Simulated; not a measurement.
Program: an electronic-structure code. Geometries: PBE0-D4/def2-TZVP. ΔE: electronic, gas phase. CCSD(T)/CBS is the MP2 limit (def2-TZVPP, def2-QZVPP) plus CCSD(T) − MP2 in def2-TZVPP, frozen cores. DFT in def2-TZVPP. B3LYP here is the variant with VWN-RPA as its local correlation; programs differ in this. Each species was taken in one conformer, which may not be the lowest.

Reaction (ligand exchange at the Si–C bond): `NC[SiH2]Cl` + `NC[SiH3]` → `[SiH3]CN[SiH2]Cl` + CH₃NH₂

```tsv
level	ΔE (kJ/mol)	difference from CCSD(T)/CBS
PBE-D4	-65.8	5.9
r2SCAN-D4	-70.9	0.8
PBE0-D4	-67.6	4.1
B3LYP-D4	-74.0	-2.3
ωB97X-V	-69.4	2.3
ωB97M-V	-69.4	2.3
B2PLYP	-73.8	-2.1
PBE	-64.7	7.0
r2SCAN	-70.3	1.4
PBE0	-66.4	5.3
B3LYP	-72.4	-0.7
HF/def2-TZVPP	-78.4	-6.7
MP2/def2-TZVPP	-74.4	-2.7
SCS-MP2/def2-TZVPP	-75.3	-3.6
CCSD/def2-TZVPP	-72.3	-0.6
CCSD(T)/def2-TZVPP	-71.9	-0.2
HF/def2-QZVPP	-79.3	-7.6
MP2/def2-QZVPP	-74.6	-2.9
SCS-MP2/def2-QZVPP	-75.5	-3.8
HF/CBS(def2)	-79.4	-7.7
MP2/CBS(def2)	-74.3	-2.6
CCSD/CBS(def2)	-72.2	-0.5
CCSD(T)/CBS	-71.7	0
```

Largest T1 diagnostic among the species: 0.011.

In def2-TZVPP, CCSD(T) changes the Hartree–Fock value by +6.6 kJ/mol (the triples alone add +0.5 kJ/mol) and MP2 changes it by +4.0 kJ/mol.

CCSD(T)/CBS has its own doubt, a few kJ/mol and more with outer-core shells, so smaller differences from it don't rank the levels.

Wall-clock times of runs on species here (7 to 13 atoms): PBE-D4/def2-TZVPP single point (4 runs), 1.1 to 3.8 s each on 2 to 4 threads; PBE0-D4/def2-TZVP vibrational analysis (3 runs), 25 s to 2 min each on 2 threads. They ran on various Arm Neoverse and Intel Xeon processors (where recorded). Some hosts were shared, so the times are rough. The program was a development build.
